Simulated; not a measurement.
Two isomers of CH8O2Si2: A = `OC(O)[SiH2][SiH3]`, B = `C[SiH](O)O[SiH3]`.

Calculated with an electronic-structure code (gas phase, PBE0-D4/def2-TZVP geometries, no zero-point term in ΔE). CCSD(T)/CBS is the MP2 limit (def2-TZVPP, def2-QZVPP) plus CCSD(T) − MP2 in def2-TZVPP, frozen cores. DFT in def2-TZVPP. B3LYP here is the variant with VWN-RPA as its local correlation; programs differ in this. Each species was taken in one conformer, which may not be the lowest.

A:

Z-matrix (Å, degrees):
```
C
O 1 1.402
Si 1 1.916 2 107.8
O 1 1.409 2 112.1 3 123.5
H 1 1.098 2 111.0 3 -120.7
H 2 0.964 1 108.3 3 174.9
Si 3 2.339 1 109.0 2 -178.2
H 3 1.488 1 110.7 2 -55.8
H 3 1.491 1 106.8 2 63.0
H 4 0.963 1 108.1 2 -62.7
H 7 1.487 3 110.6 1 -65.1
H 7 1.488 3 110.3 1 174.7
H 7 1.488 3 110.1 1 55.1
```

B:

```xyz
13

C    -1.6639    0.6740    1.1917
Si   -0.0536   -0.1628    0.8173
O     1.2233    0.5977    1.5175
O     0.1027   -0.2013   -0.8122
Si    1.0542   -0.7411   -2.0277
H    -1.6819    1.6903    0.7881
H    -1.8326    0.7298    2.2696
H    -2.4950    0.1245    0.7428
H     0.0144   -1.5449    1.3461
H     1.3156    1.5425    1.3883
H     2.1450    0.2324   -2.2942
H     0.2193   -0.8835   -3.2462
H     1.6524   -2.0576   -1.6811
```

Task: Which is lower in electronic energy at CCSD(T)/CBS, and by how much? (Best estimate.)

Result: the program gave: B, by 483.0 kJ/mol.

Task: Give E(B) − E(A) in kJ/mol with CCSD(T)/def2-TZVPP, PBE-D4, B3LYP-D4, B3LYP, PBE0-D4, HF/def2-TZVPP, CCSD/def2-TZVPP. (Best estimate.)

Result: The calculation gave: CCSD(T)/def2-TZVPP -476.2, PBE-D4 -422.9, B3LYP-D4 -470.8, B3LYP -471.1, PBE0-D4 -445.3, HF/def2-TZVPP -515.6, CCSD/def2-TZVPP -483.6. None reverses the order clearly.

Largest T1 diagnostic: 0.013.

In def2-TZVPP, CCSD(T) changes the Hartree–Fock value by +39.4 kJ/mol (the triples alone add +7.4 kJ/mol) and MP2 changes it by +15.2 kJ/mol. From PBE to PBE0 (25 % exact exchange), in def2-TZVPP and without D4, E(B) − E(A) moves by −22.4 kJ/mol.

Wall-clock times of runs on species here (13 atoms): PBE-D4/def2-TZVPP single point (2 runs), 3.1 to 3.5 s each; PBE0-D4/def2-TZVPP single point (2 runs), 4.1 to 4.5 s each; B3LYP-D4/def2-TZVPP single point (2 runs), 7 s each; PBE0-D4/def2-TZVP relaxation (2 runs), 49 to 71 s each; PBE0-D4/def2-TZVP vibrational analysis, 3.4 min; CCSD(T)/def2-TZVPP single point (2 runs), 4.8 to 5.5 min each. They ran on 4 threads of Arm Neoverse V1. The hosts were shared, so the times are rough. The program was a development build.
